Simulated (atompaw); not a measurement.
Building the PAW (atompaw) potential for Sm (PBE, scalar-relativistic).

atompaw 4.2.0.5 was run on this input:

```
Sm 62
GGA-PBE scalarrelativistic loggrid 2001 logderivrange -2 5 176
6 6 5 4 0 0
6 1 0
5 2 1
4 3 5
0 0 0
c
c
c
c
c
v
c
c
c
c
v
c
c
v
c
2
3.00 2.45 2.55 2.00
y
0.95
n
y
0.25
n
y
0.45
n
custom rrkj gramschmidtortho besselshape
3 0 ultrasoft
3.00
3.00
3.00
3.00
3.00
3.00
PWSCFOUT
UPFDX 0.0125d0 UPFXMIN -7.d0 UPFZMESH 62.d0
END
```

Command:

```bash
atompaw < Sm.input > Sm.log
```

Output (summary file):

```
[... start of the log left out ...]
   Valence                  :     -470.95703206275556

 PAW parameters:
       lmax =            2
         rc =    3.0036347465589861
        irc =         1515
   rc_shape =    2.4527552713013980
    rc_vloc =    2.5541879789160258
    rc_core =    2.0029057870505977
   Vloc: Non norm-conserving form with l= 3;e=   0.0000E+00
   Projector type: RRKJ pseudization + Gram-Schmidt ortho.
   Bessel compensation charge shape zeroed at   2.4528E+00

 Number of basis functions     6
 No.   n  nodes  l      Energy         Cp coeff         Occ
  1    6    5    0   -0.2936257E+00  0.1000000E+01  0.2000000E+01
  2  999    6    0    0.9500000E+00 -0.5296916E-01  0.0000000E+00
  3    6    4    1   -0.9821772E-01  0.1000000E+01  0.0000000E+00
  4  999    5    1    0.2500000E+00  0.1847525E+01  0.0000000E+00
  5    5    2    2   -0.2014628E+00  0.1000000E+01  0.1000000E+01
  6  999    3    2    0.4500000E+00  0.2616275E-01  0.0000000E+00

 Eigenvalues of overlap operator (in the basis of projectors):
    1       -6.29622325E+02
    2       -1.76364607E-01
    3        1.51243764E-03
    4        4.79586002E+00
    5        6.82361802E+00
    6        1.79179825E+01

The overlap operator has at least one negative eigenvalue!
It might be not positive definite...
Program is stopping.
This probably means that your projectors are too similar
or that your PAW basis is incomplete.
Advice: try to change your input parameters (f.i. : reference energies).
```

The run stopped because the overlap operator built from these waves and projectors is not positive definite.

The run took about 16 s on one core of a shared server CPU.
